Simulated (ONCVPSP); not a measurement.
PBEsol ONCV dataset for radium (Ra), non-relativistic all-electron reference.

```
Element                 : Ra
Generator               : ONCVPSP 4.0.1
Type                    : optimised norm-conserving Vanderbilt (ONCV)
Functional              : PBEsol
Relativity              : non-relativistic
Frozen core             : [Xe] 4f14 5d10
Valence charge          : 10
Reference configuration : 6s2 6p6 7s2
Partial waves           : 6s+7s: rc 3.55 bohr, ncon 5, nbas 8, qcut 4 1/bohr, 3 projectors, debl 2.8 Ha; 6p: rc 2.45 bohr, ncon 4, nbas 8, qcut 3.5 1/bohr, 1 projector; d scattering state at 0.19 Ha: rc 3.40 bohr, ncon 4, nbas 7, qcut 2.8 1/bohr, 1 projector
Local potential         : polynomial inside 1.55 bohr (lpopt 2, dvloc0 6 Ha)
Core correction         : Teter function fitted to the true core (icmod 2), fcfact 0.5
```

In the d channel the program set the typed energies aside and used 0.050 Ha.

* Cutoffs needed: 7.8 Ha and 31 Ha (the cutoffs (Ha) at which the residual kinetic energy of the hardest occupied pseudo-wave falls to 1 and 0.1 mHa per electron)
* Ghost test: no bound ghost flagged; no localised positive-energy state flagged
* Largest excitation error: +1.8 meV (all-electron minus pseudo) for 6s2 6p6 6d0.5 7s1.5, out of 4 test configurations
* rms error of d²Exc/dni dnj: 3.41 mHa without and 1.16 mHa with the model core

The ONCVPSP run behind this took 5.5 s (wall time) on one thread (processor not recorded).
